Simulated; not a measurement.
Ideal-gas functions of `[CH2]1[AlH][SnH2]1` at 800 K and 1 bar, from a frequency run at PBE0-D4/def2-TZVP.

Molar mass 162.74 g/mol, point group Cs (symmetry number 1), electronic degeneracy 1, moments of inertia 42.143, 182.438, 213.648 u Å². Harmonic wavenumbers (cm⁻¹, unscaled): 67, 250, 296, 325, 343, 463, 539, 562, 701, 713, 744, 803, 1336, 1904, 1915, 1916, 3080, 3151.

Use S(trans) = R[1.5 ln M + 2.5 ln T − 1.1517]; rotational temperatures θ = 24.2544 K / I; S(rot) = R[ln(√π/σ · √(T³/θAθBθC)) + 1.5]; for each mode x = 1.438777 ν̃/T, S = R[x/(eˣ − 1) − ln(1 − e⁻ˣ)] and H = RT x/(eˣ − 1); 1 cm⁻¹ = 0.0119627 kJ/mol; R = 8.31446 J/(mol·K).

Problem. By hand: the entropy, in J/(mol·K).

Solution. Translation 192.9. Rotation: θ = 0.5755, 0.1329, 0.1135 K, giving 120.3. Vibration, mode by mode: 25.91, 15.03, 13.65, 12.90, 12.46, 10.07, 8.89, 8.57, 6.92, 6.79, 6.49, 5.95, 2.78, 1.23, 1.21, 1.21, 0.21, 0.19, in all 140.5. Electronic 0.0. Sum 453.7 J/(mol·K).

Problem. By hand: H − E and G − E in kJ/mol, counted from the electronic energy.

Solution. Zero-point energy ½ × 19108 × 0.0119627 = 114.3; thermal vibration 55.2; translation, rotation and pV give 4 RT = 26.6. H − E = 196.1 kJ/mol, and G − E = 196.1 − 800 × 453.7/1000 = -166.9 kJ/mol.

Vibration gives 31 % of the entropy, 25.9 J/(mol·K) of it from the mode under 150 cm⁻¹: soft modes count most, and the harmonic formula is weakest for them.

Wall-clock times of runs on this molecule (8 atoms): PBE0-D4/def2-TZVP relaxation, 89 s; PBE0-D4/def2-TZVP vibrational analysis, 3.5 min. They ran on 2 threads of Intel Xeon Platinum 8259CL. The hosts were shared, so the times are rough. The program was a development build.
